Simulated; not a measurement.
Kinetic energies: the exact non-interacting value of the Kohn-Sham orbitals and orbital-free approximations, as 100 (|E| - |E exact|)/|E exact|, negative where the magnitude is too small. Species: Si3+ [Ne] 3s1; Fr+ [Rn]; Hg2+ [Xe] 4f14 5d10; Rb4+ [Ar] 3d10 4s2 4p3; Sr [Kr] 5s2. All-electron calculation, non-relativistic Kohn-Sham, r2SCAN, spin-polarised, spherical densities, point nucleus; meta-GGA in the generalised Kohn-Sham scheme. Program: a radial shooting solver on a logarithmic mesh with Libxc functionals. Every spin shell is full or empty, so the densities are truly spherical. Functionals are evaluated on that one density, not self-consistently.

functional          Si3+      Fr+     Hg2+     Rb4+       Sr
exact (hartree)  286.874  22475.4  18408.1  2934.14  3131.71
Thomas-Fermi       -7.50    -4.47    -4.61    -5.82    -5.75
von Weizsacker    -36.10   -65.58   -64.58   -53.93   -54.45
TF + vW           +56.39   +29.95   +30.81   +40.26   +39.80
TF + vW/9          -0.40    -0.65    -0.68    -0.70    -0.69
TF + vW/5          +5.28    +2.41    +2.47    +3.40    +3.36
LC94               +0.24    +0.05    +0.02    +0.06    +0.07
APBEK              +0.36    +0.07    +0.05    +0.13    +0.15
revAPBEK           +0.76    +0.20    +0.19    +0.35    +0.35
Perdew 92          -0.39    -0.64    -0.67    -0.69    -0.68
Thakkar            +0.08    -0.78    -0.78    -0.47    -0.47
LKT               +32.82   +15.44   +15.93   +21.67   +21.37
DePristo-Kress     +0.15    -0.18    -0.19    -0.06    -0.05

Timing: 5 timed runs behind this took 0.18 to 0.41 s of wall time each (median 0.29 s), on one thread (processor not recorded).
